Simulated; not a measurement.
Reactions of `CCBCC`.

Program: an electronic-structure code. Geometries: PBE0-D4/def2-TZVP. ΔE: electronic, gas phase. CBS: MP2 limit from def2 TZ/QZ plus the TZ coupled-cluster correction, frozen cores. This one scheme is used for every species. Functionals use def2-TZVPP. Elements past krypton have def2 core potentials. For Ge, In, Mo, Sb outer-core shells are correlated without core-valence functions, which leaves a few kJ/mol of doubt a bond. Scalar relativity is left out up to krypton. One conformer a species, not always the lowest.

| reaction | r2SCAN-D4 (eV) | CCSD/CBS(def2) (eV) | ωB97M-V (eV) | PBE0-D4 (eV) | CCSD(T)/CBS(def2) (eV) |
| --- | --- | --- | --- | --- | --- |
| `CCBCC` + `C[SiH](F)B[SiH3]` → `CCBB[SiH3]` + `CC[SiH](C)F` | -0.30 | -0.23 | -0.27 | -0.26 | -0.24 |
| `CCBCC` + `[AlH2][GeH3]` → `CC[BH][AlH2]` + `C[CH2][GeH3]` | 0.87 | 0.81 | 0.85 | 0.85 | 0.80 |
| `CCBCC` + `[OH][Sb]([F])[F]` → `C[O][Sb]([F])[F]` + `CBCC` | 0.41 | 0.45 | 0.43 | 0.44 | 0.44 |
| `CCBCC` + `C[N]=[Mo](=[O])([OH])[F]` → `C[N]=[Mo](=[O])([F])[O]C` + `CBCC` | 0.31 | 0.38 | 0.36 | 0.34 | 0.36 |
| `CCBCC` + `N[CH2][Zn][F]` → `CCBCN` + `C[CH2][Zn][F]` | -0.10 | -0.09 | -0.09 | -0.10 | -0.09 |
| `CCBCC` + `[OH][InH][NH][SiH3]` → `CCBN[SiH3]` + `C[CH2][InH][OH]` | -0.81 | -0.78 | -0.82 | -0.84 | -0.79 |
| `CCBCC` + `BCN[SiH3]` → `BCN[SiH2]C` + `CBCC` | -0.63 | -0.57 | -0.60 | -0.59 | -0.58 |
| `CCBCC` + `OBF` → `COBF` + `CBCC` | 0.41 | 0.46 | 0.43 | 0.44 | 0.47 |
| `CCBCC` + `C#C` → `C#CCBCC` + CH₄ | -0.50 | -0.36 | -0.40 | -0.48 | -0.39 |

Largest T1 diagnostic: 0.022, for `C[N]=[Mo](=[O])([OH])[F]`.

Wall-clock times of runs on species here (4 to 16 atoms): PBE0-D4/def2-TZVPP single point (25 runs), 0.25 to 16 s each on 2 to 8 threads, plus one NVIDIA H100 GPU for one of the runs; PBE0-D4/def2-TZVP vibrational analysis (19 runs), 1.7 s to 6.5 min each on 2 to 8 threads, plus one NVIDIA H100 GPU for one of the runs. They ran on various AMD EPYC, Arm Neoverse and Intel Xeon processors (where recorded). Some hosts and some GPUs were shared with other jobs. The program was a development build.
